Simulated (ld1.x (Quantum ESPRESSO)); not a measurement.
**protactinium (Pa) PAW: all-electron and pseudo phase curves**

protactinium (Pa), PAW, made with ld1.x (Quantum ESPRESSO) 7.5 (PW91, fully relativistic). Core [Xe] 4f14 5d10, reference 5f2 6s2 6p6 6d1 7s2 7p0. Waves: 6s (bound): rcut 2.05, rcutus 2.55 bohr; 7s (bound): rcut 2.05, rcutus 2.55 bohr; 6p (bound): rcut 2.70, rcutus 4.70 bohr; 7p (bound, empty): rcut 2.70, rcutus 4.70 bohr; 6d (bound): rcut 2.45, rcutus 3.25 bohr; 6d channel at 0.4 Ry: rcut 2.45, rcutus 3.25 bohr; 5f (bound): rcut 1.75, rcutus 1.90 bohr; 5f channel at 0.85 Ry: rcut 1.75, rcutus 1.90 bohr. Local part: all-electron potential smoothed inside 2.55 bohr (lloc = -2). Core correction: Bessel-smoothed model core, default radius (core density twice the valence density). Augmentation charge: PSQ, inside the norm-conserving radii.

Open shells are filled in proportion to 2j + 1 (rel_dist='average').

The phase is arctan(r·u′/u) with u = r·R(r), unwrapped; energies in Ry, scanned from -5 to 5 Ry. A pole is an energy at which the radial function vanishes at the test radius. The pseudo phase is shifted by a multiple of π to meet the all-electron one at the reference energy, and phase errors are pseudo minus all-electron; the curves can meet again beyond the range given. Levels narrower than the energy grid can be missing from the lists of poles.

For each channel, where are the poles, and over which energies does the pseudopotential scatter like the atom?

| channel | radius (bohr) | reference energy (Ry) | poles, all-electron | poles, pseudo | unbroken range about the reference energy with phases within 0.05 rad | phase error 1 Ry above the reference energy (rad) |
| --- | --- | --- | --- | --- | --- | --- |
| s | 5.12 | -0.31 | -0.04, 2.13 | -0.04, 2.13 | below 3.5 | -0.001 |
| p1/2 | 5.12 | -0.12 | 0.38, 2.68 | 0.37, 2.64 | below 1.1 | -0.015 |
| p3/2 | 5.12 | -0.08 | -1.48, 0.60, 3.07 | -1.48, 0.57, 2.66 | below 1.0 | -0.031 |
| d3/2 | 5.12 | -0.20 | -0.10, 1.52, 4.23 | -0.10, 1.53, 4.37 | below 2.5 | +0.001 |
| d5/2 | 5.12 | -0.16 | -0.05, 1.59, 4.33 | -0.05, 1.58, 3.88 | below 2.4 | -0.001 |
| f5/2 | 5.12 | -0.20 | -0.18, 1.19, 3.25 | -0.18, 1.19, 3.26 | below 4.4 | +0.000 |
| f7/2 | 5.12 | -0.15 | -0.13, 1.21, 3.28 | -0.13, 1.21, 3.29 | below 4.4 | +0.000 |

The ghost test of this file was not conclusive.

Phases in the s channel:

| E (Ry) | all-electron | pseudo |
| --- | --- | --- |
| -5.00 | 1.480 | 1.480 |
| -4.48 | 1.475 | 1.475 |
| -3.96 | 1.468 | 1.468 |
| -3.44 | 1.460 | 1.460 |
| -2.92 | 1.449 | 1.449 |
| -2.40 | 1.434 | 1.434 |
| -1.88 | 1.412 | 1.412 |
| -1.36 | 1.372 | 1.372 |
| -0.84 | 1.264 | 1.264 |
| -0.32 | -0.969 | -0.969 |
| 0.20 | -1.696 | -1.696 |
| 0.72 | -2.143 | -2.143 |
| 1.24 | -4.409 | -4.410 |
| 1.76 | -4.649 | -4.650 |
| 2.28 | -4.733 | -4.733 |
| 2.80 | -4.809 | -4.810 |
| 3.32 | -5.003 | -5.012 |
| 3.84 | -7.337 | -7.372 |
| 4.36 | -7.734 | -7.738 |
| 4.88 | -7.810 | -7.813 |

The calculation behind this took 3 s on one thread (processor not recorded).
